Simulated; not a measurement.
The numbers below are computed, except where a source is named.
Rb+, configuration [Kr]. Level of theory: scalar-relativistic Kohn-Sham, r2SCAN, spin-polarised, spherical densities, finite nucleus; meta-GGA in the generalised Kohn-Sham scheme; Fermi nuclear charge, rms radius 4.2036 fm (a radial shooting solver on a logarithmic mesh with Libxc functionals).

Normalised radial functions P(r) = r R(r), r in bohr:

```
   r/bohr * 3d (the largest magnitude, 1.38, reaches the edge; | marks zero)
 0.004475 *
 0.005127 *
 0.005827 *
 0.006676 *
 0.007588 *
 0.008693 *
  0.00988 *
  0.01132 *
  0.01287 *
  0.01474 *
  0.01689 *
  0.01919 *
  0.02199 *
  0.02499 *
  0.02863 |*
  0.03254 |*
  0.03728 |*
  0.04237 | *
  0.04855 | *
  0.05562 |  *
  0.06321 |    *
  0.07242 |     *
  0.08231 |       *
  0.09431 |          *
   0.1072 |             *
   0.1228 |                 *
   0.1396 |                     *
   0.1599 |                          *
   0.1832 |                               *
   0.2082 |                                     *
   0.2385 |                                          *
   0.2711 |                                               *
   0.3106 |                                                   *
    0.353 |                                                     *
   0.4045 |                                                      *
   0.4597 |                                                     *
   0.5267 |                                                 *
   0.6034 |                                            *
   0.6858 |                                      *
   0.7857 |                               *
    0.893 |                        *
    1.023 |                  *
    1.163 |            *
    1.332 |        *
    1.514 |    *
    1.735 |  *
    1.987 | *
    2.259 |*
    2.588 *
    2.941 *
     3.37 *
     3.83 *
    4.388 *
    4.987 *
    5.713 *
```

3d: eigenvalue -111.42 eV, 0 radial nodes, <r> = 0.525 bohr, 90 % of the charge inside 0.854 bohr.

Time and hardware: the calculation behind this needed 0.16 s on one thread of Intel Xeon Platinum 8559C. The host was shared with other jobs.
